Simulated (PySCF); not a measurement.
**Ionisation energy of Bk⁸³⁺ by level of theory**

Bk⁸³⁺ [Ne] 3s2 3p2 [3p1/2^2, M_J = 0] → Bk⁸⁴⁺ [Ne] 3s2 3p1 [3p1/2^1, M_J = 1/2], as a difference of total energies. Calculation: PySCF 2.14, in an uncontracted even-tempered set (17 s from 36 bohr⁻², ratio 2.4; 15 p from 46 bohr⁻², ratio 2.4; 4 d from 150 bohr⁻², ratio 2.6; 4 f from 230 bohr⁻², ratio 2.6); the two-component X2C-1e Hamiltonian. Correlated levels: 1s2 frozen; the 50 highest virtual spinors dropped. "Screened" scales the spin-orbit matrix elements by Boettger's factors to mimic the two-electron term; Breit and QED terms are absent.

```csv
method,ionisation energy (eV)
GHF (spin-free),12110.8
GMP2 (spin-free),12111.9
GHF (screened spin-orbit),13110.5
GMP2 (screened spin-orbit),13112.3
```

Breit and QED terms and the two-electron picture change are absent.

The spin-free rows relax to the high-spin LS determinant and lack the spin-orbit shift.

The labels give the starting determinants; with spin-orbit coupling the two ends relaxed to ⟨J²⟩ = 0.00, ⟨L²⟩ = 1.39, ⟨S²⟩ = 1.39 and ⟨J²⟩ = 0.75, ⟨L²⟩ = 2.09, ⟨S²⟩ = 0.84.

For comparison: 13090 ± 190 eV (theoretical estimate listed by NIST; NIST Atomic Spectra Database, ionization energies).
